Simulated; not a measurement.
Species: Mt I. Configuration: [Rn] 5f14 6d7 7s2 (a chosen configuration; the ground configuration is not known).

Method: Dirac Kohn-Sham, exchange-only PBE, spin-unpolarised, spherical densities, finite nucleus; open shells fill j = l - 1/2 first; Fermi nuclear charge, rms radius 6.02 fm (estimated from 0.836 A^(1/3) + 0.57 fm); computed with a radial shooting solver on a logarithmic mesh with Libxc functionals.

Energy parts (Ry):
| part | energy |
|---|---|
| total | -87886.5667 |
| kinetic | 121786.4915 |
| electron-nucleus | -240016.4064 |
| Hartree | 31659.1217 |
| exchange | -1315.7736 |

Orbitals (lengths in bohr, moments of r in powers of bohr; r(90%) holds 90 % of the orbital's charge):
orbital  occ.  eigenvalue (Ry)  r(90%)      <r>
1s1/2       2        -13066.73  0.0196  0.01035
2s1/2       2        -2619.170  0.0684  0.04245
2p1/2       2        -2549.086  0.0579  0.03319
2p3/2       4        -1865.832  0.0751  0.04605
3s1/2       2        -695.6952   0.167   0.1121
3p1/2       2        -661.5612   0.159   0.1038
3p3/2       4        -497.4372   0.190   0.1267
3d3/2       4        -443.7322   0.168   0.1082
3d5/2       6        -414.7135   0.177   0.1145
4s1/2       2        -195.0040   0.345   0.2407
4p1/2       2        -178.4428   0.343   0.2364
4p3/2       4        -132.2199   0.402   0.2786
4d3/2       4        -106.3308   0.399   0.2704
4d5/2       6        -98.64757   0.415   0.2818
4f5/2       6        -64.60746   0.399   0.2615
4f7/2       8        -62.37381   0.406   0.2669
5s1/2       2        -48.68005   0.675   0.4793
5p1/2       2        -41.40443   0.693   0.4884
5p3/2       4        -28.48863   0.812   0.5731
5d3/2       4        -17.86877   0.882   0.6109
5d5/2       6        -16.01243   0.920   0.6372
5f5/2       6         -3.70233    1.17   0.7685
5f7/2       8         -3.34149    1.20   0.7881
6s1/2       2         -8.04990    1.42    1.003
6p1/2       2         -5.56359    1.54    1.082
6p3/2       4         -3.11276    1.91    1.331
6d3/2       4         -0.45002    2.97    1.914
6d5/2       3         -0.29219    3.36    2.124
7s1/2       2         -0.52742    4.09    2.754
7p1/2       0         -0.13880    6.24    3.949

The highest occupied level is 6d5/2 at -3.975 eV. Summed over all electrons, <r^2> = 83.82 bohr^2, which gives a Langevin (diamagnetic) susceptibility term of -66.4 x 10^-6 cm^3/mol. The density falls to 0.001 e/bohr^3 at r = 4.61 bohr. The electron density at the nucleus is 2.675e+07 e/bohr^3.

Run on one thread of a shared host, so times are rough (Intel(R) Xeon(R) Platinum 8375C CPU @ 2.90GHz): 0.25 s of CPU time, 0.25 s wall, 15 iterations on 2440 mesh points.
